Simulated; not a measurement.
Reactions of BCl₂H₂InO, SMILES `[OH][InH][B](Cl)Cl`.

Computed with an electronic-structure code on PBE0-D4/def2-TZVP structures; ΔE is electronic, products minus reactants. CBS: MP2 limit from def2 TZ/QZ plus the TZ coupled-cluster correction, frozen cores. This one scheme is used for every species. DFT in def2-TZVPP. Elements past krypton have def2 core potentials. For In, Se outer-core shells are correlated without core-valence functions, which leaves a few kJ/mol of doubt a bond. Scalar relativity is left out up to krypton. One conformer a species, not always the lowest.

```json
{"reaction": "`[OH][InH][B](Cl)Cl` + H₂O → `OB(Cl)Cl` + `[OH][InH2]`", "ωB97M-V (eV)": "-1.49", "B2PLYP (eV)": "-1.46", "CCSD/CBS(def2) (eV)": "-1.35", "r2SCAN-D4 (eV)": "-1.48"}
{"reaction": "`[OH][InH][B](Cl)Cl` + `C[SiH3]` → `[OH][InH][CH2][SiH3]` + `ClBCl`", "ωB97M-V (eV)": "0.01", "B2PLYP (eV)": "0.02", "CCSD/CBS(def2) (eV)": "-0.02", "r2SCAN-D4 (eV)": "0.05"}
{"reaction": "`[OH][InH][B](Cl)Cl` + HCl → `[OH][InH][Cl]` + `ClBCl`", "ωB97M-V (eV)": "-1.40", "B2PLYP (eV)": "-1.43", "CCSD/CBS(def2) (eV)": "-1.39", "r2SCAN-D4 (eV)": "-1.40"}
{"reaction": "`[OH][InH][B](Cl)Cl` + `O[SiH3]` → `[SiH3]OB(Cl)Cl` + `[OH][InH2]`", "ωB97M-V (eV)": "-1.50", "B2PLYP (eV)": "-1.46", "CCSD/CBS(def2) (eV)": "-1.42", "r2SCAN-D4 (eV)": "-1.48"}
{"reaction": "`[OH][InH][B](Cl)Cl` + NH₃ → `NB(Cl)Cl` + `[OH][InH2]`", "ωB97M-V (eV)": "-1.41", "B2PLYP (eV)": "-1.38", "CCSD/CBS(def2) (eV)": "-1.32", "r2SCAN-D4 (eV)": "-1.38"}
{"reaction": "`[OH][InH][B](Cl)Cl` + `C[SeH]` → `C[Se]B(Cl)Cl` + `[OH][InH2]`", "ωB97M-V (eV)": "-0.81", "B2PLYP (eV)": "-0.79", "CCSD/CBS(def2) (eV)": "-0.78", "r2SCAN-D4 (eV)": "-0.87"}
{"reaction": "`[OH][InH][B](Cl)Cl` + `CNC` → `C[N](C)[InH][OH]` + `ClBCl`", "ωB97M-V (eV)": "-0.15", "B2PLYP (eV)": "-0.20", "CCSD/CBS(def2) (eV)": "-0.22", "r2SCAN-D4 (eV)": "-0.15"}
```

(1) Give the CCSD(T)/CBS values in the same order. (An estimate is asked.)

Largest T1 diagnostic: 0.017, for `[OH][InH2]`.

## Answers

(1) The calculation gave: -1.32, -0.02, -1.35, -1.39, -1.28, -0.80, -0.23 eV.

Wall times of runs on species here (2 to 13 atoms): PBE0-D4/def2-TZVPP single point (17 runs), 0.2 to 3.5 s each on 2 to 4 threads, plus one NVIDIA H100 GPU for one of the runs; PBE0-D4/def2-TZVP vibrational analysis (17 runs), 0.8 s to 2.7 min each on 2 to 4 threads, plus one NVIDIA H100 GPU for one of the runs. They ran on various AMD EPYC, Arm Neoverse and Intel Xeon processors (where recorded). Some hosts and some GPUs were shared, so the times are rough. The program was a development build.
